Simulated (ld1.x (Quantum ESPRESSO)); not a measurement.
## Building the PAW potential for Ti (Z = 22) (PW91, fully relativistic).

ld1.x (Quantum ESPRESSO) 7.5 input, shortened:

```
&input
   title='Ti', zed=22., rel=2, dft='PW91', iswitch=3,
   config='[Ar] 3d2 4s1.75 4p0', rel_dist='average'
 /
 &inputp
   pseudotype=3, lpaw=.true., tm=.true., lloc=-1, rcloc=2.55,
   nlcc=.true., new_core_ps=.true., rcore=1.70,
   which_augfun='PSQ', rmatch_augfun=1.90
 /
6
4S  1  0   1.75   0.00  1.80  2.35  0.0
4S  1  0   0.00   1.75  1.80  2.35  0.0
4P  2  1   0.00   0.00  2.90  3.15  0.0
4P  2  1   0.00   0.55  2.90  3.15  0.0
3D  3  2   2.00   0.00  1.70  2.10  0.0
3D  3  2   0.00   0.05  1.70  2.10  0.0
 &test
   configts(1)='3d2 4s1.75 4p0'
 /
```

Open shells are filled in proportion to 2j + 1 (rel_dist='average').

All-electron outer shells of the reference configuration (PW91, scalar-relativistic, ld1.x):

| shell | level (eV) | outermost node (bohr) | outermost maximum (bohr) |
| --- | --- | --- | --- |
| 3s | -64.33 | 0.40 | 0.87 |
| 3p | -40.59 | 0.37 | 0.90 |
| 3d | -5.98 | – | 0.98 |
| 4s | -5.91 | 1.24 | 2.88 |
| 4p | -2.70 | 1.38 | 3.66 |

(1) Does the generator finish with these settings?

Answers

(1) No. ld1.x (Quantum ESPRESSO) 7.5 stopped with "run_pseudo: Errors in PS-KS equation": the pseudo-atom solver did not find the valence states with the expected number of nodes, which is the usual sign of a ghost state. Before that it printed "Warning: n=1, l=0 expected 0 nodes, found 1".

Timing: the calculation behind this lasted 0.79 s of wall time on one thread (processor not recorded).
